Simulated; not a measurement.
All-electron atom: Md XXXVIII in [Kr] 4d10 4f14 5s2 5p1 6f1 (not the ground configuration). All-electron calculation, Dirac Kohn-Sham, PBE, spin-unpolarised, spherical densities, finite nucleus; open shells fill j = l - 1/2 first; Fermi nuclear charge, rms radius 5.89 fm (estimated from 0.836 A^(1/3) + 0.57 fm). Program: a radial shooting solver on a logarithmic mesh with Libxc functionals.

Radial electron density D(r) = 4 pi r^2 rho(r):

```
   r/bohr * D(r) (the largest magnitude, 195, reaches the edge; | marks zero)
 0.001999 |                      *
 0.002645 |                             *
   0.0035 |                                   *
 0.004593 |                                         *
 0.006078 |                                             *
 0.008042 |                                              *
  0.01064 |                                           *
  0.01408 |                                        *
  0.01848 |                                        *
  0.02445 |                                               *
  0.03235 |                                                      *
   0.0428 |                                                     *
  0.05618 |                                              *
  0.07434 |                                              *
  0.09836 |                                                      *
   0.1301 |                                                *
   0.1722 |                                   *
    0.226 |                                     *
   0.2991 |                                   *
   0.3957 |                  *
   0.5236 |      *
   0.6927 |*
   0.9093 *
    1.203 *
    1.592 *
    2.106 *
```

D(r) has 5 maxima, at r = 0.00731, 0.0365, 0.104, 0.253, 1.06 bohr, and minima at 0.0159, 0.0649, 0.185, 0.902 bohr, inside which lie 2.14, 10.79, 30.54, 63.23 electrons.

Time and hardware: the run behind this needed 0.15 s on one thread (processor not recorded).
